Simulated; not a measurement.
Reactions of AlClH₄O₂Si, SMILES `[OH][Al]([Cl])[O][SiH3]`.

Computed with an electronic-structure code on PBE0-D4/def2-TZVP structures; ΔE is electronic, products minus reactants. CCSD(T)/CBS adds triple-zeta CCSD(T) − MP2 to the extrapolated MP2 energy (def2 sets, frozen cores). This one scheme is used for every species. For Br, Ga outer-core shells are correlated without core-valence functions, which leaves a few kJ/mol of doubt a bond. Scalar relativity is left out up to krypton. Each species was taken in one conformer, which may not be the lowest.

(1) Order these by ΔE at CCSD(T)/CBS, lowest first. (Best estimate.)
A. `[OH][Al]([Cl])[O][SiH3]` + `F[SiH2][SiH](F)S` → `[SiH3][O][Al]([SH])[Cl]` + `O[SiH](F)[SiH2]F`
B. `[OH][Al]([Cl])[O][SiH3]` + `NBO` → `OBN[SiH3]` + `[OH][Al]([OH])[Cl]`
C. `[OH][Al]([Cl])[O][SiH3]` + `CSCN` → `NCS[SiH3]` + `C[O][Al]([OH])[Cl]`
D. `[OH][Al]([Cl])[O][SiH3]` + `[OH][Ga]([Cl])[O][SiH3]` → `[OH][Al]([O][SiH3])[O][SiH3]` + `[OH][Ga]([Cl])[Cl]`
E. `[OH][Al]([Cl])[O][SiH3]` + `[OH][Ga]([OH])[Br]` → `[OH][Al]([Br])[O][SiH3]` + `[OH][Ga]([OH])[Cl]`

Largest T1 diagnostic: 0.013, for `[OH][Ga]([OH])[Cl]`.

Answers

(1) D (-0.39 eV), A (-0.18 eV), E (+0.12 eV), B (+0.63 eV), C (+1.28 eV).

Wall times of runs on species here: PBE0-D4/def2-TZVP vibrational analysis (15 runs), 27 s to 3.2 min each. They ran on 2 to 8 threads of various AMD EPYC, Arm Neoverse and Intel Xeon processors (where recorded). Some shared hosts; development build.
